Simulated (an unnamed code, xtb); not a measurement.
Final energies of Cl2H2O2Si2 (drawn as Cl[Si@H]1O[Si@H](Cl)O1), multiplicity 1 in kcal/mol relative to the start "bond Cl1-Si2 stretched by 0.5 A", each level at its own relaxed geometry (xtb for GFN2-xTB, else the unnamed code in def2-TZVP; the unnamed code runs restricted). These are local relaxations, not a global search.

The structure taken as zero, at PBE0/def2-TZVP:

```xyz
8

Cl     2.4161     1.0126    -1.1496
Si     1.0432     0.4891     0.2430
O     -0.4854     1.0727    -0.0751
Si    -1.0432    -0.4891    -0.2428
Cl    -2.4165    -1.0128     1.1493
O      0.4854    -1.0727     0.0755
H      1.5786     0.8244     1.5683
H     -1.5782    -0.8242    -1.5684
```
Charge 0, spin multiplicity 1.

Some of these ends are very flat (a mode under 20 cm⁻¹), so their symmetry is not resolved and earns no star.

| start | ends at PBE0 as | GFN2-xTB | PBE | PBE0 |
|---|---|---|---|---|
| bond Cl1-Si2 stretched by 0.5 A | same bonds (C2h) | 0.0 | 0.0 | 0.0 |
| positions of Cl5 and O6 exchanged | O=[SiH]O[SiH](Cl)Cl (C1) | -2.9 | 36.8 | 41.6 |
